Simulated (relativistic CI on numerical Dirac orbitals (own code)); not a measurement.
# Pa³⁺: computed level list

Method of calculation: Dirac-Coulomb-Breit CI, orbitals from a KLI potential per configuration, QED by a radiative potential, valence Slater integrals scaled by 0.85, P86 correlation energy added to each configuration (own radial code, finite nucleus).

Configuration list (outside the closed core [Xe] 4f14 5d10 6s2): 5f²6p⁶, 5f6p⁶6d, 6p⁶6d², 5f6p⁶7s, 6p⁶6d7s, 5f6p⁶7p, 6p⁶7s², 5f6p⁶5g, 6p⁶6d7p, 5f²6p⁵6d, 5f6p⁶8s, 5f6p⁶7d, 6p⁶6d6f, 6p⁶7s7p, 5f6p⁶6f, 5f6p⁶8p. Levels of other configurations are missing.

The lowest level is 5f²6p⁶ ³H4, with 89 % of that term; Hund's rules for 5f²6p⁶ give ³H with J = 4, in agreement.

```csv
No.,Configuration,Term,J,E (eV),%,Landé g
1,5f²6p⁶,³H,4,0.0000,89,0.822
2,5f²6p⁶,³F,2,0.4844,90,0.697
3,5f²6p⁶,³H,5,0.5236,100,1.033
4,5f²6p⁶,¹G,4,0.8467,50,1.084
5,5f²6p⁶,³F,3,0.8681,99,1.083
6,5f²6p⁶,³H,6,1.0044,98,1.163
7,5f²6p⁶,³F,4,1.4771,58,1.143
8,5f6p⁶6d,³H°,4,1.5459,65,0.873
9,5f6p⁶6d,³F°,2,1.6626,72,0.760
10,5f²6p⁶,¹D,2,1.8007,64,1.099
11,5f²6p⁶,³P,0,1.9707,88,
12,5f6p⁶6d,¹G°,4,2.0636,50,0.977
13,5f6p⁶6d,³F°,3,2.1294,61,0.975
14,5f²6p⁶,³P,1,2.2119,95,1.501
15,5f6p⁶6d,³H°,5,2.2538,98,1.033
16,5f6p⁶6d,³G°,3,2.2827,58,0.885
17,5f²6p⁶,¹I,6,2.4401,98,1.003
18,5f6p⁶6d,¹D°,2,2.5234,57,0.964
19,5f²6p⁶,³P,2,2.5905,71,1.369
20,5f6p⁶6d,³G°,4,2.6752,51,1.126
21,5f6p⁶6d,³D°,1,2.7021,83,0.610
22,5f6p⁶6d,³G°,4,2.8181,47,1.122
23,5f6p⁶6d,³H°,6,2.8915,98,1.167
24,5f6p⁶6d,³D°,2,3.0661,84,1.191
25,5f6p⁶6d,³D°,3,3.0686,58,1.180
26,5f6p⁶6d,³P°,1,3.1831,82,1.369
27,5f6p⁶6d,³G°,5,3.1969,93,1.190
28,5f6p⁶6d,³P°,0,3.1980,97,
29,5f6p⁶6d,³P°,2,3.5475,80,1.416
30,5f6p⁶6d,¹F°,3,3.7101,51,1.125
```

Energies count from the lowest computed level; ° marks odd parity.

The mean weight of the leading LS term, summed over parents, in these 30 levels is 76 %, and that of the leading jj configuration (from the same eigenvectors) 76 %.

Correlation outside the listed configurations is missing or only estimated: errors of thousands of cm⁻¹ between configurations and terms are usual at this charge. Rates and lifetimes follow the computed energies and can be off by large factors. The fine structure of a lone outer electron comes out too small, for d and f at times inverted, and misplaced configurations move strength between like terms.

Landé's interval rule says that E(J) − E(J−1) = AJ with one A. For the ground term the intervals give A = 844.6, 646.4 cm⁻¹ for J = 5, 6; the multiplet is regular.

LS names give the leading component of a level, which can be under half, so a name can repeat, a term be missing and a line seem to break the LS rules.

The calculation behind this needed 2.9 s on one thread (processor not recorded).
